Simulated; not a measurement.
Rg, 111 electrons, occupied as [Rn] 5f14 6d10 7d1 (a chosen configuration; the ground configuration is not known). Method: scalar-relativistic Kohn-Sham, exchange-only B88, spin-polarised, spherical densities, finite nucleus; open shells are filled with parallel spins first (spin-orbit coupling, left out, can overturn this in heavy ions); Fermi nuclear charge, rms radius 6.05 fm (estimated from 0.836 A^(1/3) + 0.57 fm); computed with a radial shooting solver on a logarithmic mesh with Libxc functionals.

Radial electron density D(r) = 4 pi r^2 rho(r):

```
   r/bohr * D(r) (the largest magnitude, 232, reaches the edge; | marks zero)
 0.002251 |                             *
 0.002685 |                                 *
 0.003201 |                                    *
 0.003848 |                                      *
 0.004588 |                                        *
 0.005471 |                                        *
 0.006577 |                                        *
 0.007842 |                                      *
 0.009352 |                                    *
  0.01124 |                                  *
   0.0134 |                                  *
  0.01598 |                                    *
  0.01921 |                                         *
  0.02291 |                                                *
  0.02732 |                                                     *
  0.03284 |                                                      *
  0.03916 |                                                   *
  0.04669 |                                             *
  0.05612 |                                           *
  0.06692 |                                             *
   0.0798 |                                                    *
  0.09592 |                                                      *
   0.1144 |                                                *
   0.1364 |                                       *
   0.1626 |                                    *
   0.1955 |                                        *
   0.2331 |                                         *
    0.278 |                                *
   0.3341 |                    *
   0.3984 |                *
   0.4751 |                 *
   0.5711 |                *
    0.681 |            *
    0.812 |        *
   0.9761 |     *
    1.164 |    *
    1.388 |  *
    1.668 | *
    1.989 |*
    2.372 |*
    2.851 *
      3.4 *
    4.054 *
    4.873 *
    5.811 *
    6.929 *
    8.263 *
    9.932 *
    11.84 *
    14.12 *
    16.98 *
    20.24 *
    24.14 *
    29.01 *
```

D(r) has 6 maxima, at r = 0.00538, 0.0315, 0.0914, 0.215, 0.498, 9.24 bohr, and minima at 0.0125, 0.0561, 0.156, 0.411, 5.67 bohr, inside which lie 1.78, 10.53, 30.22, 62.73, 110.05 electrons.

Timing: the calculation behind this needed 0.61 s of wall time on one thread (processor not recorded).
